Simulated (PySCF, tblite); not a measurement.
Isomers of C3H10N2O2Si2, one GFN2-xTB conformer each. Single-point energies are computed at PBE0/pcSseg-1 (PySCF, gas phase, no added dispersion term), electronic only.

Question: Rank them by PBE0/pcSseg-1 energy, lowest first (kJ/mol).
A. `[CH2:1]=[N:2][SiH2:3][Si@H:4]([O:5][CH3:6])[C:7]([NH2:8])=[O:9]` with C1–N2–Si3–Si4 -113°, N2–Si3–Si4–O5 -49°, Si3–Si4–O5–C6 55°, Si3–Si4–C7–N8 117°, Si4–C7–N8–H 4° and 179°
B. `[NH2:1][Si@@H:2]1[CH2:3][O:4][C@@H:5]([CH:6]=[O:7])[SiH2:8][NH:9]1` with H–N1–Si2–C3 42° and -175°, O4–C5–C6–O7 -167°, N1–Si2–C3–O4 -157°, Si2–C3–O4–C5 72°, C3–O4–C5–C6 165°, O4–C5–Si8–N9 46°

Answer: B (0.0), A (72.8).

As drawn, the higher has a C=N bond, a C(=O)–N unit and an Si–O bond, which the lower lacks. GFN2-xTB itself gives, in the same order: 0.0, 43.7. Both levels put the same isomer lowest.

Which frontier levels, dipoles and rotational constants go with these structures?

```csv
SMILES,"HOMO (eV, PBE0/pcSseg-1)",LUMO (eV),dipole (D),"A, B, C (MHz)"
N[Si@@H]1CO[C@@H](C=O)[SiH2]N1,-6.76,-0.65,4.30,"2446, 726.8, 611.9"
C=N[SiH2][Si@H](OC)C(N)=O,-6.76,-1.13,3.83,"1805, 724.9, 558.0"
```

What happens when harmonic zero-point energies from GFN2-xTB frequencies are added?

```tsv
SMILES	ZPE (kJ/mol)	electronic (kJ/mol)	with ZPE (kJ/mol)
N[Si@@H]1CO[C@@H](C=O)[SiH2]N1	348.2	0.0	0.0
C=N[SiH2][Si@H](OC)C(N)=O	342.8	72.8	67.3
```

The zero-point energies span 5.4 kJ/mol. The order is unchanged.

Wall times with 19 atoms in the input: PBE0/pcSseg-1 NMR shielding in PySCF (2 runs), 68 to 98 s each. They ran on one thread of Arm Neoverse N1 or Arm Neoverse V1. The hosts were shared with other jobs, which can slow a run.
